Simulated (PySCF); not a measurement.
# Finite-field polarisability of B⁺ (boron, charge +1)

[He] 2s2, closed-shell 1S. Computed with PySCF 2.14 in aug-cc-pVQZ-DK, with the spin-free X2C one-electron Hamiltonian (Gaussian nucleus). Frozen: 1s2. Energy changes in a uniform field (μhartree):

```json
{"axis": "x", "F (au)": "0.0042", "HF": "-100.178", "MP2": "-94.639", "CCSD": "-85.152", "CCSD(T)": "-85.152"}
{"axis": "x", "F (au)": "0.0084", "HF": "-400.766", "MP2": "-378.617", "CCSD": "-340.700", "CCSD(T)": "-340.700"}
```

Task: Derive α along x at CCSD(T) from the two fields.

Result: With ΔE = −αF²/2 − γF⁴/24, α = −(16 ΔE(F) − ΔE(2F))/(6F²) = 9.654 bohr³.

Task: And the mean polarisability at each level?

Result: HF 11.36, MP2 10.73, CCSD 9.654, CCSD(T) 9.654 bohr³.
